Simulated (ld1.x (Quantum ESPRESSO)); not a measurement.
## Pseudopotential generation for astatine: RRKJ, PBEsol, scalar-relativistic.

Input for ld1.x (Quantum ESPRESSO) 7.5:

```
&input
   title='At', zed=85., rel=1, dft='PBESOL', iswitch=3,
   config='[Xe] 4f14 5d10 6s2 6p5 6d-2',
   nld=3, rlderiv=2.45, eminld=-3.0, emaxld=5.0, deld=0.02
 /
 &inputp
   pseudotype=2, tm=.false., lloc=2,
   nlcc=.false.,
   file_pseudopw='At.UPF', file_wfcaegen='ae.wfc', file_wfcncgen='nc.wfc', file_beta='beta', file_chi='chi'
 /
3
6S  1  0   2.00   0.00  1.50  1.50  0.0
6P  2  1   5.00   0.00  2.15  2.15  0.0
6D  3  2  -2.00   0.15  2.25  2.25  0.0
 &test
   configts(1)='6s2 6p5'
 /
```

Command:

```bash
ld1.x < At.in > At.out
```

The program printed (shortened: banner, matrices, multipoles, cross overlaps and the repeated all-electron block are left out):

```
[... start of the log left out ...]

     normalization and overlap integrals

     s(1S/1S) =  1.000000  <r> =   0.0153  <r2> =    0.0003  r(max) =   0.0093
     s(2S/2S) =  1.000000  <r> =   0.0643  <r2> =    0.0049  r(max) =   0.0541
     s(2P/2P) =  1.000000  <r> =   0.0588  <r2> =    0.0042  r(max) =   0.0454
     s(3S/3S) =  1.000000  <r> =   0.1659  <r2> =    0.0315  r(max) =   0.1526
     s(3P/3P) =  1.000000  <r> =   0.1685  <r2> =    0.0330  r(max) =   0.1545
     s(4S/4S) =  1.000000  <r> =   0.3633  <r2> =    0.1489  r(max) =   0.3438
     s(4P/4P) =  1.000000  <r> =   0.3886  <r2> =    0.1714  r(max) =   0.3614
     s(3D/3D) =  1.000000  <r> =   0.1528  <r2> =    0.0273  r(max) =   0.1249
     s(5S/5S) =  1.000000  <r> =   0.7883  <r2> =    0.6953  r(max) =   0.7370
     s(5P/5P) =  1.000000  <r> =   0.8950  <r2> =    0.9012  r(max) =   0.8145
     s(4D/4D) =  1.000000  <r> =   0.4065  <r2> =    0.1905  r(max) =   0.3706
     s(4F/4F) =  1.000000  <r> =   0.4178  <r2> =    0.2072  r(max) =   0.3270
     s(5D/5D) =  1.000000  <r> =   1.1231  <r2> =    1.4490  r(max) =   0.9703
     s(6S/6S) =  1.000000  <r> =   1.9516  <r2> =    4.2950  r(max) =   1.7029
     s(6P/6P) =  1.000000  <r> =   2.6279  <r2> =    7.9396  r(max) =   2.1594

     ------------------------ End of All-electron run ------------------------

     --------------------- Generating NC pseudopotential ---------------------

      Generating local pot.: lloc=2, matching radius rcloc =   2.2500
     Message from routine compute phi:
     negative determinant

      ld=   0.573201 f2ae  2.725026 faenor  0.233829
           0        1286        1285   100.21809323022492

 %%%%%%%%%%%%%%%%%%%%%%%%%%%%%%%%%%%%%%%%%%%%%%%%%%%%%%%%%%%%%%%%%%%%%%%%%%%%%%
     Error in routine compute_chi (1):
     n is too large
 %%%%%%%%%%%%%%%%%%%%%%%%%%%%%%%%%%%%%%%%%%%%%%%%%%%%%%%%%%%%%%%%%%%%%%%%%%%%%%

     stopping ...
```

The run stopped because the Bessel-function wave could not be built (negative determinant in compute_phi), and the routine for χ then failed on it.

The run took about 0.11 s on one core of a shared server CPU.
